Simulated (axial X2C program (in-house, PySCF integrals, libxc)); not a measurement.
# DsH: from the spin-free to the two-component result

Computed with an axial X2C code built on PySCF integrals. Spin-free means the one-electron spin-free X2C Hamiltonian; two-component (2c) means X2C with spin–orbit coupling and atomic mean-field two-electron Coulomb and Gaunt terms, so the difference of the two also holds small scalar two-electron terms. Basis: Ds dyall-cv3z [14s16p12d9f4g], H dyall-v3z [6s2p1d] (cores contracted in-house); Gaussian nuclei, density fitting, unrestricted open shells. Masses: Ds 281 u (mass number), H 1.008 u.

Spin-free state: M_S = 1/2, Λ = 2 (beyond evenly filled blocks: δ+α, δ+β, δ-α); fragments Ds + H.

```csv
level,Re (Å),ωe (cm⁻¹),De (eV),μ (D)
PBE0,1.543,2672.6,3.116,-0.34
BP86,1.556,2581.0,3.415,-0.18
```

Dipoles are positive if H is the positive end.

(1) Within this multiplet, which Ω should lie lowest by the rule for regular and inverted multiplets?

Two-component determinant lowest at the distance of the search:

Ω = 5/2 (⟨Sz⟩ = 0.51, ⟨Lz⟩ = 1.99 at PBE0); fragments Ds + H.

```csv
level,Re (Å),ωe (cm⁻¹),De (eV),μ (D)
PBE0,1.553,2575.5,2.813,-0.23
BP86,1.569,2471.1,3.063,-0.12
```

(2) From the two tables, how do the constants change at the PBE0 level (2c against spin-free)?

The state is a single determinant with fixed occupations, the lowest that a limited PBE0 search found. Dissociation energies refer to the lowest single-determinant-based atoms at the same level and basis. Density functionals use the spin component along the axis (collinear). The functionals have no current-density term, which raises determinants with orbital currents, atoms included.

## Answers

(1) The open δ shell holds three electrons, one hole, so the multiplet is inverted: Ω = Λ + 1/2 = 5/2. The PBE0 2c search agrees.

(2) At the PBE0 level Re increases by 0.010 Å and ωe decreases by 97.1 cm⁻¹; De changes by -0.303 eV.

Timing: 4 timed runs behind this (inputs of 2 atoms) needed 5.6 to 13 s of wall time each, on one thread of Intel Xeon at 2.3 GHz. The hosts were shared with other jobs, which can slow a run.
